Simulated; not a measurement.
`CBCC(O)=S` + H₂ → `CC(O)=S` + `BC`  (hydrogenolysis of a C–B bond)

Isolated molecules relaxed with PBE0-D4/def2-TZVP; ΔE leaves out vibrations. CCSD(T)/CBS adds triple-zeta CCSD(T) − MP2 to the extrapolated MP2 energy (def2 sets, frozen cores). This one scheme is used for every species. DFT in def2-TZVPP. B3LYP here is the variant with VWN-RPA as its local correlation; programs differ in this. One conformer a species, not always the lowest.

| level | ΔE (kJ/mol) | difference from CCSD(T)/CBS |
| --- | --- | --- |
| PBE-D4 | -21.4 | 8.2 |
| r2SCAN-D4 | -24.8 | 4.8 |
| PBE0-D4 | -27.4 | 2.2 |
| B3LYP-D4 | -31.7 | -2.1 |
| ωB97X-V | -33.3 | -3.7 |
| ωB97M-V | -30.5 | -0.9 |
| B2PLYP | -38.0 | -8.4 |
| PBE | -28.4 | 1.2 |
| r2SCAN | -27.1 | 2.5 |
| B3LYP | -42.6 | -13.0 |
| HF/def2-TZVPP | -64.2 | -34.6 |
| SCS-MP2/def2-TZVPP | -35.2 | -5.6 |
| CCSD/def2-TZVPP | -37.3 | -7.7 |
| CCSD(T)/def2-TZVPP | -31.5 | -1.9 |
| HF/def2-QZVPP | -63.8 | -34.2 |
| CCSD/CBS(def2) | -35.5 | -5.9 |
| CCSD(T)/CBS | -29.6 | 0 |

Largest T1 diagnostic among the species: 0.017.

The D4 term adds +10.9 kJ/mol with B3LYP and +6.3 kJ/mol with PBE0; it sums over pairs of atoms, weighted by their polarisabilities, and B3LYP, whose exchange is more repulsive, gets the larger term. In def2-TZVPP, CCSD(T) changes the Hartree–Fock value by +32.8 kJ/mol (the triples alone add +5.9 kJ/mol) and MP2 changes it by +37.2 kJ/mol.

CCSD(T)/CBS has its own doubt, a few kJ/mol and more with outer-core shells, so smaller differences from it don't rank the levels.

Wall times of runs on species here (2 to 13 atoms): PBE0-D4/def2-TZVPP single point (4 runs), 0.05 to 4.3 s each on 2 to 4 threads; PBE0-D4/def2-TZVP vibrational analysis (3 runs), 0.15 to 98 s each on 2 threads. The processor was Arm Neoverse V1 (where recorded). Some hosts were shared, and the program was a development build.
